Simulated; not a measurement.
All-electron atom: Ts in [Rn] 5f14 6d9 7s2 7p5 6f1 (a chosen configuration; the ground configuration is not known). Method: Dirac Kohn-Sham, PBE, spin-unpolarised, spherical densities, point nucleus; open shells fill j = l - 1/2 first; computed with a radial shooting solver on a logarithmic mesh with Libxc functionals. Some entries of the table are withheld. Estimate them.

| orbital | occ. | eigenvalue (eV) | <r^2> (bohr^2) |
|---|---|---|---|
| 1s1/2 | 2 | -219145.3 | 0.0001162 |
| 2s1/2 | 2 | -45628.54 | 0.001642 |
| 2p1/2 | 2 | -44181.06 | 0.001042 |
| 2p3/2 | 4 | -29998.02 | 0.002199 |
| 3s1/2 | 2 | -12355.11 | 0.01106 |
| 3p1/2 | 2 | (1) | 0.009656 |
| 3p3/2 | 4 | (2) | 0.01570 |
| 3d3/2 | 4 | -7449.438 | 0.01142 |
| 3d5/2 | 6 | -6902.360 | 0.01291 |
| 4s1/2 | 2 | -3625.778 | 0.04990 |
| 4p1/2 | 2 | -3334.562 | 0.04844 |
| 4p3/2 | 4 | -2332.762 | 0.07240 |
| 4d3/2 | 4 | -1929.341 | 0.06815 |
| 4d5/2 | 6 | -1778.498 | 0.07469 |
| 4f5/2 | 6 | -1251.072 | 0.06294 |
| 4f7/2 | 8 | -1206.052 | 0.06577 |
| 5s1/2 | 2 | -1000.170 | 0.1902 |
| 5p1/2 | 2 | -870.6734 | 0.1970 |
| 5p3/2 | 4 | -574.4261 | 0.2889 |
| 5d3/2 | 4 | -400.5818 | 0.3192 |
| 5d5/2 | 6 | -360.7374 | 0.3495 |
| 6s1/2 | 2 | -217.2782 | 0.7440 |
| 6p1/2 | 2 | (3) | 0.8340 |
| 5f5/2 | 6 | -152.5877 | 0.4436 |
| 5f7/2 | 8 | -143.4528 | 0.4643 |
| 6p3/2 | 4 | (4) | 1.295 |
| 6d3/2 | 4 | -43.2856 | 1.891 |
| 6d5/2 | 5 | -36.8505 | 2.137 |
| 7s1/2 | 2 | -32.5883 | 3.700 |
| 7p1/2 | 2 | -19.9111 | 4.958 |
| 7p3/2 | 3 | -10.5600 | 8.980 |
| 6f5/2 | 1 | -0.4263 | 309.6 |
| 6f7/2 | 0 | -0.4259 | 310.2 |

Answer. 
(1) 3p1/2 eigenvalue (eV): -11732.84
(2) 3p3/2 eigenvalue (eV): -8270.016
(3) 6p1/2 eigenvalue (eV): -168.3462
(4) 6p3/2 eigenvalue (eV): -98.6575

Time and hardware: the run behind this took 0.22 s on one thread (processor not recorded).
